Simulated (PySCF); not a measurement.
Isomers of C5H8. Gas-phase values, no solvent. One relaxed conformer stands for each flexible species; it need not be the lowest. Strings in code marks are SMILES.

These are B3LYP-D3(BJ)/def2-TZVP (PySCF 2.14.0) values and carry that method's errors. All candidates: neutral, multiplicity 1. B3LYP has the VWN-RPA correlation part, as in Gaussian. Delta-SCF ions had no search for a lower state. Excitations are Tamm–Dancoff values on a coarser integration grid. The basis has no diffuse functions, so Rydberg states are missing or too high.

```yaml
vertical ionisation energy (Delta-SCF): 10.02 eV
HOMO: -7.42 eV
T1 excitation (TDA): 5.51 eV
```

Task: Which member has these values?
(A) `CC1=CCC1`
(B) `C=C/C=C\C` (C–C–C–C torsion 180°)
(C) `C=C1C[C@@H]1C`
(D) `C#CCCC`

Result: D, `C#CCCC`. The others give `C=C/C=C\C` (C–C–C–C torsion 180°): 8.44 eV, -6.28 eV, 3.17 eV; `C=C1C[C@@H]1C`: 9.54 eV, -7.15 eV, 4.42 eV; `CC1=CCC1`: 8.89 eV, -6.57 eV, 4.37 eV
